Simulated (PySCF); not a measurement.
PySCF input (M06-L/def2-TZVPD):

```python
from pyscf import gto, scf, dft

mol = gto.M(
    atom='''
    Se   -0.00000000   -0.00000000   -0.04270487
    H     0.00000000    0.00000000    1.45196548
    ''',
    basis='def2-tzvpd',
    charge=1,
    spin=2,
    symmetry='C2v',
    verbose=4,
)

mf = dft.UKS(mol, xc='m06l').density_fit(auxbasis='def2-universal-jkfit')
mf.grids.level = 4
mf.conv_tol = 1e-9
mf.max_cycle = 100
mf.max_memory = 1500
mf.kernel()
if not mf.converged:
    mf = mf.newton()
    mf.kernel(mf.make_rdm1())
mf.analyze()
```

End of the output:

```
Extra cycle  E= -2401.68718164691  delta_E= -8.64e-12  |g|= 1.17e-06  |ddm|= 4.05e-06
converged SCF energy = -2401.68718164691  <S^2> = 2.0065042  2S+1 = 3.004333
**** SCF Summaries ****
Total Energy =                       -2401.687181646910176
Nuclear Repulsion Energy =              12.037453724347982
One-electron Energy =                -3355.498915664053129
Two-electron Energy =                  941.774280292795311
Two-electron Coulomb Energy =         1028.974341457745140
DFT Exchange-Correlation Energy =      -87.200061164949801
HOMO-LUMO gap [eV] =                     2.727116387525378
Wave-function symmetry = A2
alpha occupancy for each irrep:     A1   A2   B1   B2
                                     9    1    4    4
beta  occupancy for each irrep:     A1   A2   B1   B2
                                     9    1    3    3
**** MO energy ****
alpha MO #1 (A1 #1), energy= -453.564653779777 occ= 1
alpha MO #2 (A1 #2), energy= -58.338187444915 occ= 1
alpha MO #3 (B1 #1), energy= -52.285544603659 occ= 1
alpha MO #4 (B2 #1), energy= -52.285544603659 occ= 1
alpha MO #5 (A1 #3), energy= -52.2825370856397 occ= 1
alpha MO #6 (A1 #4), energy= -8.20240609477309 occ= 1
alpha MO #7 (B1 #2), energy= -6.09084824372727 occ= 1
alpha MO #8 (B2 #2), energy= -6.09084824372729 occ= 1
alpha MO #9 (A1 #5), energy= -6.08484253082058 occ= 1
alpha MO #10 (A2 #1), energy= -2.40495497862268 occ= 1
alpha MO #11 (A1 #6), energy= -2.4049549610729 occ= 1
alpha MO #12 (B1 #3), energy= -2.40037793470156 occ= 1
alpha MO #13 (B2 #3), energy= -2.40037793470154 occ= 1
alpha MO #14 (A1 #7), energy= -2.39861767723353 occ= 1
alpha MO #15 (A1 #8), energy= -1.01842420712302 occ= 1
alpha MO #16 (A1 #9), energy= -0.676396092446001 occ= 1
alpha MO #17 (B1 #4), energy= -0.594020905433913 occ= 1
alpha MO #18 (B2 #4), energy= -0.594020905433915 occ= 1
alpha MO #19 (A1 #10), energy= -0.285672404991646 occ= 0
alpha MO #20 (A1 #11), energy= -0.164758942123568 occ= 0
alpha MO #21 (B1 #5), energy= -0.128461868437243 occ= 0
alpha MO #22 (B2 #5), energy= -0.128461868437251 occ= 0
alpha MO #23 (A1 #12), energy= -0.126678192223633 occ= 0
alpha MO #24 (B1 #6), energy= -0.118867988617431 occ= 0
alpha MO #25 (B2 #6), energy= -0.118867988617431 occ= 0
alpha MO #26 (A2 #2), energy= -0.113325207189879 occ= 0
alpha MO #27 (A1 #13), energy= -0.113324056756698 occ= 0
alpha MO #28 (A1 #14), energy= -0.0220283344603738 occ= 0
alpha MO #29 (A1 #15), energy= 0.0401554075461634 occ= 0
alpha MO #30 (B1 #7), energy= 0.0447741393457832 occ= 0
alpha MO #31 (B2 #7), energy= 0.044774139345793 occ= 0
alpha MO #32 (A2 #3), energy= 0.0716838003605473 occ= 0
alpha MO #33 (A1 #16), energy= 0.071687052041054 occ= 0
alpha MO #34 (B1 #8), energy= 0.0999268316860817 occ= 0
alpha MO #35 (B2 #8), energy= 0.0999268316860782 occ= 0
alpha MO #36 (A1 #17), energy= 0.103996712995755 occ= 0
alpha MO #37 (B1 #9), energy= 0.131994706038049 occ= 0
alpha MO #38 (B2 #9), energy= 0.131994706038077 occ= 0
alpha MO #39 (A1 #18), energy= 0.151143884413442 occ= 0
alpha MO #40 (A1 #19), energy= 0.330639876327758 occ= 0
alpha MO #41 (A1 #20), energy= 0.592632808455551 occ= 0
alpha MO #42 (B1 #10), energy= 0.90044094935987 occ= 0
alpha MO #43 (B2 #10), energy= 0.900440949359866 occ= 0
alpha MO #44 (A1 #21), energy= 0.937738555501066 occ= 0
alpha MO #45 (A2 #4), energy= 0.937746130062334 occ= 0
alpha MO #46 (A1 #22), energy= 0.955778345369917 occ= 0
alpha MO #47 (B1 #11), energy= 0.956745913642614 occ= 0
alpha MO #48 (B2 #11), energy= 0.956745913642614 occ= 0
alpha MO #49 (A1 #23), energy= 0.972338509713206 occ= 0
alpha MO #50 (A2 #5), energy= 0.972338736466351 occ= 0
alpha MO #51 (B1 #12), energy= 0.976419739066548 occ= 0
alpha MO #52 (B2 #12), energy= 0.976419739066563 occ= 0
alpha MO #53 (A1 #24), energy= 1.13961171430305 occ= 0
alpha MO #54 (B1 #13), energy= 1.17374356711101 occ= 0
alpha MO #55 (B2 #13), energy= 1.17374356711092 occ= 0
alpha MO #56 (A1 #25), energy= 1.33473150831424 occ= 0
alpha MO #57 (B1 #14), energy= 1.6767546098912 occ= 0
alpha MO #58 (B2 #14), energy= 1.67675460989119 occ= 0
alpha MO #59 (A1 #26), energy= 2.23708086769186 occ= 0
alpha MO #60 (A1 #27), energy= 2.6131691485067 occ= 0
alpha MO #61 (A1 #28), energy= 3.29385097365226 occ= 0
alpha MO #62 (A2 #6), energy= 3.2938533303508 occ= 0
alpha MO #63 (B1 #15), energy= 3.29483935176571 occ= 0
alpha MO #64 (B2 #15), energy= 3.29483935176569 occ= 0
alpha MO #65 (A1 #29), energy= 3.43819349285288 occ= 0
alpha MO #66 (A1 #30), energy= 6.35568097524344 occ= 0
beta  MO #1 (A1 #1), energy= -453.560203604011 occ= 1
beta  MO #2 (A1 #2), energy= -58.3361981819548 occ= 1
beta  MO #3 (A1 #3), energy= -52.2797741348344 occ= 1
beta  MO #4 (B1 #1), energy= -52.279534247812 occ= 1
beta  MO #5 (B2 #1), energy= -52.279534247812 occ= 1
beta  MO #6 (A1 #4), energy= -8.19756945734098 occ= 1
beta  MO #7 (B1 #2), energy= -6.08365911377157 occ= 1
beta  MO #8 (B2 #2), energy= -6.08365911377159 occ= 1
beta  MO #9 (A1 #5), energy= -6.08164415913173 occ= 1
beta  MO #10 (A2 #1), energy= -2.39416129618419 occ= 1
beta  MO #11 (A1 #6), energy= -2.39416126959261 occ= 1
beta  MO #12 (A1 #7), energy= -2.39395037346607 occ= 1
beta  MO #13 (B1 #3), energy= -2.3938525280121 occ= 1
beta  MO #14 (B2 #3), energy= -2.39385252801209 occ= 1
beta  MO #15 (A1 #8), energy= -0.937475527622512 occ= 1
beta  MO #16 (A1 #9), energy= -0.648694322851639 occ= 1
beta  MO #17 (B1 #4), energy= -0.493801225865918 occ= 0
beta  MO #18 (B2 #4), energy= -0.49380122586592 occ= 0
beta  MO #19 (A1 #10), energy= -0.273467257382304 occ= 0
beta  MO #20 (A1 #11), energy= -0.137416873816691 occ= 0
beta  MO #21 (B1 #5), energy= -0.108048003056663 occ= 0
beta  MO #22 (B2 #5), energy= -0.108048003056661 occ= 0
beta  MO #23 (A1 #12), energy= -0.102632720812491 occ= 0
beta  MO #24 (A1 #13), energy= -0.0728481242836034 occ= 0
beta  MO #25 (A2 #2), energy= -0.0728470639407752 occ= 0
beta  MO #26 (B1 #6), energy= -0.0625939561093336 occ= 0
beta  MO #27 (B2 #6), energy= -0.0625939561093349 occ= 0
beta  MO #28 (A1 #14), energy= -0.0038533526040716 occ= 0
beta  MO #29 (A1 #15), energy= 0.0571477688008173 occ= 0
beta  MO #30 (B1 #7), energy= 0.091017248197669 occ= 0
beta  MO #31 (B2 #7), energy= 0.091017248197677 occ= 0
beta  MO #32 (B1 #8), energy= 0.121116446320121 occ= 0
beta  MO #33 (B2 #8), energy= 0.121116446320139 occ= 0
beta  MO #34 (A1 #16), energy= 0.135868907885574 occ= 0
beta  MO #35 (B1 #9), energy= 0.140400373795274 occ= 0
beta  MO #36 (B2 #9), energy= 0.140400373795284 occ= 0
[...]
```
